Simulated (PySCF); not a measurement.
F6Ga2, neutral, multiplicity 1. Atoms are numbered in the order given.

```xyz
8

Ga     0.0000     0.0000     1.4740
Ga     0.0000     0.0000    -1.4740
F     -1.2246     0.0000     0.0000
F      0.0000     1.5481     2.2489
F      0.0000    -1.5481     2.2489
F      1.2246     0.0000     0.0000
F      0.0000     1.5481    -2.2489
F      0.0000    -1.5481    -2.2489
```
Charge 0, spin multiplicity 1.

The structure is a stationary point at B3LYP-D3(BJ)/def2-SVP. The isomer is the one that the SMILES or the coordinates give; other isomers of the formula were not compared.

The numbers are results of B3LYP/def2-TZVP in PySCF, not measurements.

Isolated molecule, no solvent.

total energy: -4449.43837 hartree
point group: D2h
highest occupied level: -11.58 eV
lowest empty level: -3.03 eV
orbital gap: 8.55 eV
dipole moment: 0.00 D
quadrupole, principal values (traceless, Buckingham form, about the centre of nuclear charge): -9.32, -2.57, 11.89 D·Å
